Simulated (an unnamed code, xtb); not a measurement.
Ranking isomers of CHBFN

4 gas-phase structures of CHBFN, found in a search over its isomers (lower ones may exist). Each was relaxed with GFN2-xTB:

A. `FC1=NB1`, a singlet
B. `FB1C=N1`, a singlet
C. `N#CBF`, a singlet
D. `[C-]#[N+]BF`, a singlet

Make a reasoned guess at their ranking by r2SCAN-D4/def2-SVP single-point energy.

Calculated order at r2SCAN-D4/def2-SVP: D (0.0), C (0.4), B (16.3), A (52.4) kcal/mol. Less than 1 kcal/mol parts D and C, so the order within that pair means little. CCSD(T)/def2-TZVPP after further relaxation puts C lowest instead.

Energies above the lowest of each column, in kcal/mol; the last columns are at BLYP-D3(BJ)/def2-SVP geometries and were run for some of them only (a dash: not run or not comparable):

| structure | GFN2-xTB | HF/STO-3G | r2SCAN-D4/def2-SVP | BLYP-D3(BJ)/def2-SVP | CCSD(T)/def2-TZVPP |
| --- | --- | --- | --- | --- | --- |
| D | 2.8 | 0.3 | 0.0 | 0.0 | 1.1 |
| C | 0.0 | 0.0 | 0.4 | 0.0 | 0.0 |
| B | 25.5 | 28.6 | 16.3 | 21.1 | 23.7 |
| A | 43.1 | 58.6 | 52.4 | – | – |

CCSD(T)/def2-TZVPP puts C lowest of those it was run on; r2SCAN-D4/def2-SVP picks D. CCSD(T)/def2-TZVPP orders those it was run on as C (0.0), D (1.1), B (23.7) kcal/mol. Frequencies (BLYP-D3(BJ)/def2-SVP) were run for B, C, D alone.

Over these structures GFN2-xTB departs from r2SCAN-D4/def2-SVP by 5.4 kcal/mol on average once a common shift is removed. The r2SCAN-D4/def2-SVP energy: about 1.2 s on a shared host (unnamed code).

Hardware used for the timed runs behind this: one thread of Arm Neoverse V1. The machines were shared, and the unnamed code was a development build.
